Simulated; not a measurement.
Values are calculated unless marked as measured or tabulated.
Task: Am70+, 25 electrons, occupied as [Ar] 3d7. Level of theory: Dirac Kohn-Sham, LB94 model potential, spin-unpolarised, spherical densities, finite nucleus; open shells fill j = l - 1/2 first; Fermi nuclear charge, rms radius 5.9048 fm (a radial shooting solver on a logarithmic mesh with Libxc functionals). Some entries of the table are withheld. Estimate them.

orbital,occ.,eigenvalue (hartree),<r^2> (bohr^2)
1s1/2,2,-4801.155,0.0002384
2s1/2,2,-1058.754,(1)
2p1/2,2,(2),0.002359
2p3/2,4,(3),0.003496
3s1/2,2,-394.3838,0.02131
3p1/2,2,-382.5781,0.01889
3p3/2,4,-340.7742,0.02410
3d3/2,4,(4),(5)
3d5/2,3,(6),(7)

Result: 
(1) 2s1/2 <r^2> (bohr^2): 0.003462
(2) 2p1/2 eigenvalue (hartree): -1031.554
(3) 2p3/2 eigenvalue (hartree): -863.8450
(4) 3d3/2 eigenvalue (hartree): -323.1521
(5) 3d3/2 <r^2> (bohr^2): 0.01766
(6) 3d5/2 eigenvalue (hartree): -314.5078
(7) 3d5/2 <r^2> (bohr^2): 0.01901

The calculation behind this needed 0.05 s on one thread (processor not recorded).
